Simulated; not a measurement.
An input meant for Si(eta1-allyl)H3 (C3H8Si) (charge 0, singlet).

```yaml
crystal:
  periodic: [false, false, false]
  atoms:
    - {symbol: Si, position_ang: [-0.047948, -0.430562, -1.135335]}
    - {symbol: C, position_ang: [-0.036977, -0.464059, 0.163836]}
    - {symbol: C, position_ang: [0.356891, 0.282987, 0.606741]}
    - {symbol: C, position_ang: [-0.129937, 1.004391, 0.885765]}
    - {symbol: H, position_ang: [0.317111, -1.161057, 0.397678]}
    - {symbol: H, position_ang: [-0.766687, -0.564931, 0.432884]}
    - {symbol: H, position_ang: [1.115980, 0.421312, 0.452960]}
    - {symbol: H, position_ang: [-0.761588, 0.952027, 1.129802]}
    - {symbol: H, position_ang: [0.182835, 1.399100, 1.303452]}
    - {symbol: H, position_ang: [0.909005, -0.274203, -1.285009]}
    - {symbol: H, position_ang: [-0.591163, 0.260425, -1.258212]}
    - {symbol: H, position_ang: [-0.335344, -1.416817, -1.303805]}
basis:
  gaussian: {orbitals: def2-mTZVPP, fitting: {mean_field: def2-universal-jkfit}}
hamiltonian: {xc: {name: BHLYP}}
scf: {omitted_lower_state_checks: [starts]}
```

```sh
$ dft run in.yaml --threads 4 --pin off --events-out ev --progress --plain --max-ram 3916MiB
```

It prints (some lines left out):

```
Functional definition: BHLYP
497 factors; integrals over basis functions are off by at most 1.2e-1 eV
mean field evaluation 1: about -11012.2482 eV, gradient 1.2e2 eV
mean field evaluation 2: about -10997.5260 eV, gradient 1.4e2 eV
mean field evaluation 4: about -11037.2964 eV, gradient 3.1e0 eV
mean field evaluation 8: about -11037.3152 eV, gradient 5.7e-2 eV
mean field -11037.31519407 eV, -405.6138520211 hartree, gradient 2.9e-5 eV, S^2 0.000000; 0 other end points of the search recorded, 0 dependent functions left out
reference -11037.31535118 eV, -405.6138577949 hartree; 20, 20 occupied and 104, 104 virtual orbitals, 497 factors
Total energy: -11037.31535118 eV, -405.6138577949 hartree
Checks for a lower state left out: starts
```

In this input the geometry is squeezed to about two thirds of its size. Self-consistency was reached. The result belongs to that input, not to the species as meant.

The calculation behind this (12 atoms in its input) took 2.2 s of wall time on 4 threads of Intel Xeon at 2.5 GHz. The host was shared with other jobs. The program was a development build.
